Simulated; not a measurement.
Consider the ligand exchange at the Al–C bond: `[SiH3][CH2][AlH][Br]` + HBr → `[Br][AlH][Br]` + `C[SiH3]`.

Calculated with an electronic-structure code (gas phase, PBE0-D4/def2-TZVP geometries, no zero-point term in ΔE). CCSD(T)/CBS is the MP2 limit (def2-TZVPP, def2-QZVPP) plus CCSD(T) − MP2 in def2-TZVPP, frozen cores. This one scheme is used for every species. For Br outer-core shells are correlated without core-valence functions, which leaves a few kJ/mol of doubt a bond. Scalar relativity is left out up to krypton. Each species was taken in one conformer, which may not be the lowest.

```json
{"species": "`[SiH3][CH2][AlH][Br]`", "HF/CBS(def2) energy (Eh)": "-3144.81794"}
{"species": "HBr", "HF/CBS(def2) energy (Eh)": "-2573.05821"}
{"species": "`[Br][AlH][Br]`", "HF/CBS(def2) energy (Eh)": "-5387.60491"}
{"species": "`C[SiH3]`", "HF/CBS(def2) energy (Eh)": "-330.33431"}
```

(1) Work out ΔE.

Largest T1 diagnostic among the species: 0.010.

## Answers

(1) ΔE = (-5387.60491) + (-330.33431) − (-3144.81794) − (-2573.05821) = -0.06307 Eh = -165.6 kJ/mol. CCSD(T)/CBS gives -148.3 kJ/mol.

In def2-TZVPP, CCSD(T) changes the Hartree–Fock value by +21.8 kJ/mol (the triples alone add +2.4 kJ/mol) and MP2 changes it by +18.0 kJ/mol. From PBE to PBE0 (25 % exact exchange), in def2-TZVPP and without D4, ΔE moves by −4.1 kJ/mol. The D4 term adds +4.7 kJ/mol with B3LYP and +3.0 kJ/mol with PBE0; it sums over pairs of atoms, weighted by their polarisabilities, and B3LYP, whose exchange is more repulsive, gets the larger term.

B3LYP here is the variant with VWN-RPA as its local correlation; programs differ in this.

Wall times of runs on species here (2 to 10 atoms): PBE0-D4/def2-TZVPP single point (4 runs), 0.5 to 3.6 s each; PBE0-D4/def2-TZVP relaxation (4 runs), 2.5 to 44 s each; CCSD(T)/def2-TZVPP single point (4 runs), 0.89 s to 2.7 min each; MP2/def2-QZVPP single point (2 runs), 12 to 24 s each. They ran on 2 to 4 threads of various AMD EPYC and Arm Neoverse processors (where recorded). Some hosts were shared with other jobs. The program was a development build.
